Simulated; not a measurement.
A geometry optimisation was started from the structure below. GaHF, start shape: linear.

```xyz
3

Ga     0.0000     0.0000     0.0870
H      0.0000     0.0000     1.6222
F      0.0000     0.0000    -1.7092
```
Charge 0, spin multiplicity 2.

Calculation: Hartree-Fock/def2-TZVP, unrestricted.

After 21 energy evaluations the energy has fallen by 17.5 kcal/mol and it ends as separated FGa + H (closest contact Ga1···H2 5.9 Å). Against the intended bonding: No longer counted as bonds: Ga1–H2 (1.54 → 5.95 Å). The end point (C∞v): no bound minimum reached, the pieces drift apart.

Final geometry:
```xyz
3

Ga     0.0000     0.0000    -1.3941
H      0.0000     0.0000     4.5546
F      0.0000     0.0000    -3.1605
```

Another start of this set ends 21.3 kcal/mol lower at this level ([F][GaH]; Cs). At the end point <S²> = 0.75. Which piece holds the spin is not read from the run. Distances between the pieces and their soft modes are only loosely converged. Bonds are judged by distance (1.2 times the sum of covalent radii, 1.32 for bridging hydrogen, 1.5 where pieces are held stiffly; atoms across a flat four-ring of two O, N, S or halogen bridges, and doubly bridged s-block atoms, are not joined).
